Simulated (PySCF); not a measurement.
Trans-dichloroethylene, SMILES Cl/C=C/Cl (PBE0/def2-SVP optimised geometry):

```
6

Cl    -0.366     2.116     0.000
C      0.363     0.559     0.000
C     -0.363    -0.559     0.000
Cl     0.366    -2.116     0.000
H      1.455     0.559     0.000
H     -1.455    -0.559     0.000
```

Computed with PBE0/def2-TZVP in PySCF.

Question: What are the frontier orbital energies and the dipole moment?

Answer: HOMO-2 -9.36 eV, HOMO-1 -9.20 eV, HOMO -7.34 eV, LUMO -0.68 eV, LUMO+1 0.36 eV; dipole moment 0.00 D.

On the same geometry PBE/def2-TZVP (PySCF) gives HOMO-2 -7.88 eV, HOMO-1 -7.74 eV, HOMO -6.16 eV, LUMO -1.63 eV, LUMO+1 -0.81 eV; dipole moment 0.00 D.

Meta-Löwdin charges at PBE0/def2-TZVP: Cl1 -0.02, C2 -0.13, C3 -0.13, Cl4 -0.02, H5 0.15, H6 0.15.
